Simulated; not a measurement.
Basis-set extrapolation for C5H4O3, SMILES `CC1=CC(=O)OC1=O` (PBE0-D4/def2-TZVP geometry, frozen core, the Gaussian-basis code of the program). Multiplicity 1, RHF reference.

```csv
,def2-TZVPP,def2-QZVPP
HF,-416.441981,-416.459971
MP2 correlation,-1.456057,-1.561089
CCSD(T) correlation,-1.541335,not run
```

Energies in hartree. Use E(X) = E(∞) + A·exp(−7.88·√X) for Hartree–Fock and E(X) = E(∞) + B·X^(−2.97) for correlation, with X = 3 and 4, and add CCSD(T) minus MP2 of the smaller set to the MP2 limit.

**Question.** What is the CCSD(T) energy at the basis-set limit?

**Answer.** HF limit: -416.459971 + (-0.017990) × 0.13774 = -416.46245. MP2 limit: -1.561089 + (-0.105032) × 0.74074 = -1.63889. Higher-order term: -1.541335 − (-1.456057) = -0.08528. Total: -418.18662 hartree, 533.8 kJ/mol below CCSD(T)/def2-TZVPP.

Wall-clock time of a run on this molecule: PBE0-D4/def2-TZVP vibrational analysis, 1.7 min. It ran on one NVIDIA H100 GPU, with 2 threads of AMD EPYC 7R13. Shared host and GPU; development build.
